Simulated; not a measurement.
Reactions of C₄H₄F₄, SMILES `FCC=C(F)C(F)F`.

Calculated with an electronic-structure code (gas phase, PBE0-D4/def2-TZVP geometries, no zero-point term in ΔE). CBS: MP2 limit from def2 TZ/QZ plus the TZ coupled-cluster correction, frozen cores. This one scheme is used for every species. Double bonds are as drawn, so ΔE can hold a change between cis and trans. DFT in def2-TZVPP. For Br outer-core shells are correlated without core-valence functions, which leaves a few kJ/mol of doubt a bond. Scalar relativity is left out up to krypton. One conformer a species, not always the lowest.

```csv
reaction,r2SCAN-D4 (eV),B2PLYP (eV),CCSD(T)/CBS(def2) (eV)
`FC/C=C(/F)C(F)F` + `CCF` → `CC(F)C(F)F` + `F/C=C\CF`,-0.20,-0.21,-0.24
`FC/C=C(/F)C(F)F` + H₂O → `OC(F)F` + `F/C=C\CF`,-0.26,-0.28,-0.17
`FC/C=C(/F)C(F)F` + `OB[SiH3]` → `FCOB[SiH3]` + `C=C(F)C(F)F`,0.17,0.18,0.18
`FC/C=C(/F)C(F)F` + `[SiH3]Br` → `FC[SiH2]Br` + `C=C(F)C(F)F`,-0.21,-0.21,-0.22
```

Largest T1 diagnostic: 0.014, for `OB[SiH3]`.

Wall-clock times of runs on species here: PBE0-D4/def2-TZVP vibrational analysis (11 runs), 0.8 s to 3.2 min each. They ran on 2 to 8 threads of Arm Neoverse V1 or virtual AMD Turin (where recorded). Some shared hosts; development build.
